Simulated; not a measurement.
The numbers below are computed, except where a source is named.
Q: Successive ionisation energies (eV) of one element, from differences of total energies of ions in their ground configurations, starting at charge 66: 4761.7, 4845.5, 5441.5, 5535.0, 5793.0, 5883.5, 9200.7, 9390.8, 9582.4, 9775.3, 9969.6, 10165.3, 10675.9, 10882.7, 11090.9, 11300.4, 11875.6, 12053.9, 12232.6, 12411.2, 14246.5, 14453.0. Code: a radial shooting solver on a logarithmic mesh with Libxc functionals. Model: Dirac Kohn-Sham, BLYP, spin-unpolarised, spherical densities, finite nucleus; open shells fill j = l - 1/2 first; Fermi nuclear charge, rms radius 5.89 fm (estimated from 0.836 A^(1/3) + 0.57 fm). Which element is it?

A: Fermium (Z = 100). The first species listed is Fm66+ in [Ar] 3d10 4s2 4p4, the last Fm87+ in [Ne] 3s2 3p1.

Run times: 23 timed runs behind this took 0.04 to 0.08 s of wall time each (median 0.06 s), on one thread (processor not recorded).
